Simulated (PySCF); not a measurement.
Electrostatic solvation of a mixed set.

Computed with PySCF at PBE0/pcSseg-1, non-relativistic, each on one gas-phase PBE0-D3(BJ)/def2-SVP geometry that isn't relaxed in the solvent. The solvent is an IEF-PCM continuum (van der Waals radii × 1.2). The model holds no explicit solvent molecules, cavitation or dispersion.

Problem. Order them by E(solvent) − E(gas) in benzene (ε = 2.271), most negative first (kcal/mol).
A. `CC#Cc1c[cH+]1`
B. `[CH2:1]=[CH:2][CH2:3][SiH2:4][P:5]([SiH3:6])[SiH3:7]` with C1–C2–C3–Si4 -105°, C2–C3–Si4–P5 -174°, C3–Si4–P5–Si6 -74°
C. `[SiH3:1][P:2]([SiH3:3])[SiH2:4][CH:5]1[CH2:6][CH2:7]1` with Si1–P2–Si4–C5 62°, P2–Si4–C5–C6 -158°
D. `[CH3:1][CH2:2][AlH2:3]` with C1–C2–Al3–H 2° and -179°

Solution. A (-30.3), D (-1.7), B (-1.1), C (-0.9).

```tsv
SMILES	charge	ΔE (kcal/mol)	polarisation term (kcal/mol)	HOMO shift (eV)	dipole gas (D)	dipole solvent (D)	atoms
CC#Cc1c[cH+]1	1	-30.3	-30.5	+2.39	–	–	11
C[CH2][AlH2]	0	-1.7	-1.8	+0.11	0.69	0.77	10
C=CC[SiH2]P([SiH3])[SiH3]	0	-1.1	-1.1	+0.07	0.75	0.84	20
[SiH3]P([SiH3])[SiH2]C1CC1	0	-0.9	-0.9	+0.01	1.55	1.75	20
```

The ion comes first with 30.3 kcal/mol, the neutral species gain 1.7 at most. The polarisation term is half the interaction of the solute with the induced surface charges. No dipole is given for ions, as it depends on the origin.

Time and hardware: 8 timed runs behind this (PBE0/pcSseg-1 NMR shielding; inputs of 10 to 20 atoms) took 4.1 to 35 s of wall time each (median 22 s), on one thread of Intel Xeon 6975P-C (where recorded). Some hosts were shared with other jobs.
